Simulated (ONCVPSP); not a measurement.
## How hard is this titanium (Ti) ONCV potential?

Ti (Z = 22), optimised norm-conserving Vanderbilt (ONCV), made with ONCVPSP 4.0.1 (PBEsol, fully relativistic). Core [Ne], reference 3s2 3p6 3d3 4s1. Waves: 3s+4s: rc 1.70 bohr, ncon 4, nbas 8, qcut 6.7 1/bohr, 2 projectors; 3p: rc 1.10 bohr, ncon 3, nbas 6, qcut 6.8 1/bohr, 1 projector; 3d: rc 1.55 bohr, ncon 5, nbas 10, qcut 11.9 1/bohr, 2 projectors, debl 1.6 Ha. Local part: polynomial inside 0.70 bohr (lpopt 5, dvloc0 2 Ha). Core correction: Teter function fitted to the true core (icmod 2), fcfact 0.55.

Open shells are filled in proportion to 2j + 1.

Question: For each optimised wave give the share of its norm inside rc, the residual kinetic energy above qcut (Ha) and the cutoffs (Ha) for errors of 10, 1, 0.1 and 0.01 mHa per electron.

Answer:

| wave | norm inside rc | residual KE | 10 mHa | 1 mHa | 0.1 mHa | 0.01 mHa |
| --- | --- | --- | --- | --- | --- | --- |
| 3s | 0.947 | 6.0e-06 | 5.6 | 14.3 | 18.3 | 22.0 |
| 4s | 0.041 | 5.0e-06 | 4.0 | 10.8 | 17.2 | 21.3 |
| 3p j=3/2 | 0.560 | 1.8e-04 | 14.5 | 18.7 | 49.3 | 122.7 |
| 3p j=1/2 | 0.568 | 1.7e-04 | 14.8 | 19.0 | 42.3 | 108.8 |
| 3d j=5/2 | 0.489 | 9.7e-06 | 35.1 | 45.2 | 53.3 | 68.5 |
| d projector 2 j=5/2 | 0.093 | 2.0e-07 | 35.2 | 46.1 | 54.8 | 61.6 |
| 3d j=3/2 | 0.492 | 8.8e-06 | 35.2 | 45.2 | 53.2 | 65.5 |
| d projector 2 j=3/2 | 0.093 | 2.0e-07 | 35.3 | 46.2 | 54.8 | 61.6 |

The occupied waves need 45 Ha and 53 Ha for 1 and 0.1 mHa. 2 of 4 tests not solved or not reliable.

Cost: the ONCVPSP run behind this took 6.2 s (wall time) on one thread (processor not recorded).
